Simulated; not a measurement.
Isolated molecules relaxed with PBE0-D4/def2-TZVP; ΔE leaves out vibrations. CBS: MP2 limit from def2 TZ/QZ plus the TZ coupled-cluster correction, frozen cores. This one scheme is used for every species. DFT in def2-TZVPP. B3LYP here is the variant with VWN-RPA as its local correlation; programs differ in this. One conformer a species, not always the lowest.

`O=C([SiH3])O[SiH3]` → `O=CO[SiH3]` + `[SiH2]`  (silylene formation by 1,1-elimination)

Question: Is it downhill or uphill in electronic energy at CCSD(T)/CBS, and by how much? (An estimate is asked.)

Answer: the program gave: Uphill: ΔE = +221.1 kJ/mol.

Question: What do these levels give: PBE-D4, ωB97M-V, PBE, r2SCAN, PBE0, B3LYP, SCS-MP2/def2-TZVPP, CCSD(T)/def2-TZVPP, HF/def2-QZVPP, MP2/def2-QZVPP, SCS-MP2/def2-QZVPP, CCSD/CBS(def2)? (Estimate.)

Answer: The calculation gave: PBE-D4 228.3, ωB97M-V 216.7, PBE 220.5, r2SCAN 239.7, PBE0 224.6, B3LYP 206.5, SCS-MP2/def2-TZVPP 220.2, CCSD(T)/def2-TZVPP 213.7, HF/def2-QZVPP 196.1, MP2/def2-QZVPP 235.8, SCS-MP2/def2-QZVPP 224.8, CCSD/CBS(def2) 214.8 kJ/mol.

Largest T1 diagnostic among the species: 0.016.

From PBE to PBE0 (25 % exact exchange), in def2-TZVPP and without D4, ΔE moves by +4.2 kJ/mol. The D4 term adds +12.6 kJ/mol with B3LYP and +6.9 kJ/mol with PBE0; it sums over pairs of atoms, weighted by their polarisabilities, and B3LYP, whose exchange is more repulsive, gets the larger term.

Wall times of runs on species here (3 to 11 atoms): PBE-D4/def2-TZVPP single point (3 runs), 0.3 to 2.5 s each; CCSD(T)/def2-TZVPP single point (3 runs), 0.35 s to 2.7 min each. They ran on 2 to 4 threads of Arm Neoverse V1 or Arm Neoverse V2 (where recorded). Some hosts were shared with other jobs. The program was a development build.
